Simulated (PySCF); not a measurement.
Mayer bond orders and bond lengths

(H2In-mu-CCH)2, C₄H₆In₂.
Cartesian coordinates in Å at the PBE0-D3(BJ)/def2-SVP level; atoms count from 1:
```
atom  x, y, z in Å
In1    1.234   -0.887   -0.612
H2     1.599   -0.434   -2.224
H3     1.811   -2.065    0.491
C4     1.113    1.086    0.582
C5     1.861    1.952    1.027
In6   -1.214    0.869    0.628
H7    -1.795    2.043   -0.476
H8    -1.585    0.424    2.242
C9    -1.093   -1.107   -0.559
C10   -1.840   -1.962   -1.029
H11    2.516    2.713    1.420
H12   -2.493   -2.715   -1.438
```

Bond orders from the PBE0/pcSseg-1 (def2-TZVP on In) density (PySCF). Geometry: PBE0-D3(BJ)/def2-SVP, one conformer, isolated molecule. Atoms past krypton carry effective core potentials; spin–orbit coupling is left out.

**Question.** Give the Mayer order of every bond, beside its length.

**Answer.** 
```tsv
bond	length (Å)	Mayer order
In1–H2	1.714	0.923
In1–H3	1.714	0.923
In1–C4	2.310	0.407
In1–C9	2.338	0.390
C4–C5	1.228	2.569
C4–In6	2.337	0.389
C5–H11	1.078	1.078
In6–H7	1.714	0.923
In6–H8	1.714	0.923
In6–C9	2.308	0.407
C9–C10	1.228	2.569
C10–H12	1.078	1.078
```

**Question.** Sum the orders of all bonds at each heavy atom with more than one neighbour.

**Answer.** In1 2.643, C4 3.365, C5 3.647, In6 2.642, C9 3.366, C10 3.647. Orders between atoms that aren't bonded are not in these sums.

For a closed shell the Mayer order of atoms A and B is Σ (PS)μν (PS)νμ over the basis functions μ on A and ν on B, with P the density and S the overlap matrix.

The run behind these numbers computed NMR shieldings as well. Hardware: an Intel Xeon 6975P-C with one thread, on a shared host. Cost: 28 s wall (with the writing of density and orbital grids), 1.0 GiB resident at most.
